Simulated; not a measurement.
Values are calculated unless marked as measured or tabulated.
I+, configuration [Kr] 4d10 5s2 5p4 (the NIST ground configuration). Code: a radial shooting solver on a logarithmic mesh with Libxc functionals. Model: scalar-relativistic Kohn-Sham, PBE, spin-unpolarised, spherical densities, point nucleus.

Normalised radial functions P(r) = r R(r), r in bohr:

```
   r/bohr * 5p (the largest magnitude, 0.738, reaches the edge; | marks zero)
 0.001503                             *
 0.002053                             *
 0.002782                             *
 0.003801                             *
 0.005192                             *
 0.007037                             *
 0.009614                             |*
  0.01313                             |*
   0.0178                             | *
  0.02432                             |  *
  0.03322                             |   *
  0.04502                             |    *
  0.06151                             |     *
  0.08403                             |   *
   0.1139                             |*
   0.1556                        *    |
   0.2126                     *       |
   0.2881                       *     |
   0.3935                             |  *
   0.5376                             |           *
   0.7286                             |          *
   0.9954                           * |
     1.36           *                 |
    1.843  *                          |
    2.518     *                       |
     3.44               *             |
    4.662                       *     |
    6.369                            *|
    8.701                             *
    11.79                             *
    16.11                             *
```

5p: eigenvalue -15.349 eV, 3 radial nodes at r = 0.119, 0.362, 0.958 bohr, <r> = 2.32 bohr, 90 % of the charge inside 3.44 bohr.

The run behind this took 0.13 s of wall time on one thread (processor not recorded).
